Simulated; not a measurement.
Calculated with an electronic-structure code (gas phase, PBE0-D4/def2-TZVP geometries, no zero-point term in ΔE). CCSD(T)/CBS is the MP2 limit (def2-TZVPP, def2-QZVPP) plus CCSD(T) − MP2 in def2-TZVPP, frozen cores. Double bonds are as drawn, so ΔE can hold a change between cis and trans. Functionals use def2-TZVPP. def2 core potentials past Kr. For Sb outer-core shells are correlated without core-valence functions, which leaves a few kJ/mol of doubt a bond. Each species was taken in one conformer, which may not be the lowest.

Consider the formal exchange of groups at a C–C bond: `C/C=C(/C)CC` + `[CH3][SbH2]` → `CC[CH2][SbH2]` + `C/C=C/C`.

```
        level  ΔE (eV)
       r2SCAN     0.10
MP2/CBS(def2)     0.10
```

What does CCSD(T)/CBS give? (Estimate.)

The calculation gave: +0.09 eV. The listed levels differ from it by 0.01, 0.01 eV.

Largest T1 diagnostic among the species: 0.013.

The D4 term adds +0.04 eV with B3LYP and +0.03 eV with PBE0; it sums over pairs of atoms, weighted by their polarisabilities, and B3LYP, whose exchange is more repulsive, gets the larger term. In def2-TZVPP, CCSD(T) changes the Hartree–Fock value by +0.06 eV (the triples alone add +0.01 eV) and MP2 changes it by +0.07 eV.

B3LYP here is the variant with VWN-RPA as its local correlation; programs differ in this.

CCSD(T)/CBS has its own doubt, a few kJ/mol and more with outer-core shells, so smaller differences from it don't rank the levels.

Wall times of runs on species here (7 to 18 atoms): PBE0-D4/def2-TZVPP single point (4 runs), 1.6 to 4 s each on 2 to 4 threads, plus one NVIDIA H100 GPU for one of the runs; PBE0-D4/def2-TZVP vibrational analysis (2 runs), 37 to 91 s each on 2 to 4 threads. They ran on various AMD EPYC, Arm Neoverse and Intel Xeon processors (where recorded). Some hosts and some GPUs were shared with other jobs. The program was a development build.
